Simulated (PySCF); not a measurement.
Ga(Cl)2(NH3) (Cl₂GaH₃N), SMILES [NH3]->[Ga+]([Cl])[Cl] (connectivity only; charge and spin as stated), charge +1, multiplicity 1. Heavy atoms are numbered as in [Ga+:1]([Cl:2])([Cl:3])<-[NH3:4]. Hydrogens are named by the atom that carries them.

The structure is a stationary point at B3LYP-D3(BJ)/def2-SVP. The spin state was assumed, not searched. The isomer is the one that the SMILES or the coordinates give; other isomers of the formula were not compared.

All values below come from PySCF with M06-2X/def2-TZVP.

ESP charges are fitted to the potential on shells at 1.4 to 2.0 van der Waals radii. Atomic charges (e), one atom of each kind:

| atom | Mulliken | meta-Löwdin | Löwdin | ESP fit | IAO |
|---|---|---|---|---|---|
| Ga1 | 0.77 | 0.89 | -0.23 | 0.67 | 1.00 |
| Cl2 | -0.09 | -0.16 | 0.34 | -0.07 | -0.19 |
| N4 (NH3) | -0.62 | -0.47 | -0.08 | -0.59 | -0.62 |
| H on N4 | 0.34 | 0.30 | 0.21 | 0.36 | 0.34 |
